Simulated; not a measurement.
Program: an electronic-structure code. Geometries: PBE0-D4/def2-TZVP. ΔE: electronic, gas phase. CBS: MP2 limit from def2 TZ/QZ plus the TZ coupled-cluster correction, frozen cores. DFT in def2-TZVPP. Each species was taken in one conformer, which may not be the lowest.

Reaction (cleavage of the Si–Si bond): `CB[SiH](O)[SiH3]` + `NC(N)O` → `NC(O)N[SiH3]` + `CB[SiH2]O`

`CB[SiH](O)[SiH3]`:

Z-matrix (Å, degrees):
```
C
B 1 1.554
H 1 1.103 2 104.9
H 1 1.091 2 116.5 3 118.2
H 1 1.094 2 113.0 3 -113.5
Si 2 2.003 1 121.6 3 -109.4
H 2 1.203 1 118.0 3 72.9
Si 6 2.363 2 104.0 1 -72.3
O 6 1.661 2 117.0 1 164.0
H 6 1.490 2 112.0 1 42.2
H 8 1.489 6 111.7 2 179.2
H 8 1.490 6 109.8 2 58.7
H 8 1.491 6 110.9 2 -60.3
H 9 0.958 6 116.5 2 37.9
```

`NC(N)O`:

Z-matrix (Å, degrees):
```
C
N 1 1.431
O 1 1.420 2 104.5
N 1 1.430 2 107.4 3 -123.6
H 1 1.105 2 114.6 3 118.0
H 2 1.010 1 110.9 3 -56.1
H 2 1.010 1 110.3 3 -178.3
H 3 0.960 1 108.0 2 163.6
H 4 1.011 1 111.8 2 -177.4
H 4 1.014 1 109.2 2 61.4
```

`NC(O)N[SiH3]`:

```xyz
13

N     1.802   -0.649   -0.761
C     0.794    0.102   -0.057
O     1.190    0.196    1.293
N    -0.529   -0.443   -0.117
Si   -1.934    0.528    0.160
H     1.840   -1.596   -0.399
H     1.575   -0.700   -1.747
H     0.750    1.100   -0.515
H     2.129    0.409    1.291
H    -0.556   -1.392    0.233
H    -2.183    0.928    1.574
H    -3.112   -0.248   -0.308
H    -1.766    1.764   -0.647
```

`CB[SiH2]O`:

Z-matrix (Å, degrees):
```
C
B 1 1.552
H 1 1.092 2 116.0
H 1 1.105 2 103.8 3 -116.7
H 1 1.093 2 114.3 3 129.6
Si 2 2.014 1 125.0 3 20.2
H 2 1.203 1 118.3 3 -163.6
O 6 1.660 2 115.5 1 -7.6
H 6 1.498 2 108.2 1 116.8
H 6 1.489 2 110.2 1 -126.1
H 8 0.957 6 117.3 2 58.9
```

(1) Is it downhill or uphill in electronic energy at CCSD(T)/CBS, and by how much? (Estimate.)

(2) What do these levels give: r2SCAN-D4, PBE0-D4, PBE0, SCS-MP2/def2-TZVPP, CCSD/def2-TZVPP, MP2/CBS(def2)? (Estimate.)

Largest T1 diagnostic among the species: 0.013.

Results:

(1) The calculation gave: Downhill: ΔE = -44.5 kJ/mol.

(2) The calculation gave: r2SCAN-D4 -35.7, PBE0-D4 -29.7, PBE0 -30.2, SCS-MP2/def2-TZVPP -56.1, CCSD/def2-TZVPP -48.5, MP2/CBS(def2) -51.3 kJ/mol.

In def2-TZVPP, CCSD(T) changes the Hartree–Fock value by +18.3 kJ/mol (the triples alone add +2.8 kJ/mol) and MP2 changes it by +11.5 kJ/mol. From PBE to PBE0 (25 % exact exchange), in def2-TZVPP and without D4, ΔE moves by −7.4 kJ/mol.

Wall-clock times of runs on species here (10 to 14 atoms): PBE0-D4/def2-TZVPP single point (4 runs), 2.1 to 3.8 s each; r2SCAN-D4/def2-TZVPP single point (4 runs), 3.3 to 6 s each; PBE0-D4/def2-TZVP relaxation (4 runs), 18 to 54 s each; PBE0-D4/def2-TZVP vibrational analysis (3 runs), 78 s to 3.2 min each; CCSD(T)/def2-TZVPP single point (4 runs), 63 s to 13 min each. They ran on 2 to 4 threads of various AMD EPYC and Arm Neoverse processors (where recorded). Some hosts were shared, so the times are rough. The program was a development build.
